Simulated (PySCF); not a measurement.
Compound: C₃H₆BNO₂.
Bonds: C1–O2, O2–B3, B3–C4, C4–N5 (triple), B3–O6, O6–C7. Hydrogens: H8, H9, H10 on C1; H11, H12, H13 on C7.

The calculation used PySCF, PBE0-D3(BJ)/def2-SVP geometry optimisation, gas phase.

(1) What internal coordinates does the optimisation give?

Results:

(1) 
| bond | length (Å) |
| --- | --- |
| C1–O2, O6–C7 | 1.404 |
| O2–B3, B3–O6 | 1.342 |
| B3–C4 | 1.572 |
| C4≡N5 | 1.159 |
| C1–H8 and 5 like bonds | 1.101 |

Bonds in one row agree within 0.01 Å and their mean is given. A selection of angles:
| angle | degrees |
| --- | --- |
| O2–C1–H8 | 109.5 |
| O2–C1–H10 | 112.4 |
| H8–C1–H9 | 108.3 |
| H8–C1–H10 | 108.7 |
| C1–O2–B3 | 125.5 |
| O2–B3–C4 | 120.5 |
| O2–B3–O6 | 119.0 |
| C4–B3–O6 | 120.5 |
| B3–C4–N5 | 180.0 |

Dihedral angles: C1–O2–B3–C4 2° (synperiplanar); O2–B3–O6–C7 180° (antiperiplanar). The mirror-image conformer, all signs reversed, is as good.

B3 (three-coordinate boron) is planar (angles 120.5°, 120.5° and 119.0°, sum 360.0°, 0.00 Å off the plane of its three neighbours). The 7 heavy atoms lie in one plane (0.012 Å rms). Of the pairs four or more bonds apart, C4···H13 is among the closest relative to their van der Waals radii: 2.48 Å, 86 % of the sum of Bondi's values. O2 (boron-bound oxygen) is bent (angle 125.5°).

Point group: near C2v, missed by 0.22 Å at most; the miss may be what the optimiser left on a soft mode (C2 holds within 0.08 Å). Stationary, but not proved a minimum. One conformer, not necessarily the lowest.

Cost: the PBE0-D3(BJ)/def2-SVP geometry optimisation behind this (13 atoms in its input) took 35 s (wall time) on one thread of Arm Neoverse V1, with a peak memory of 0.47 GiB. The host was shared with other jobs, which can slow a run.
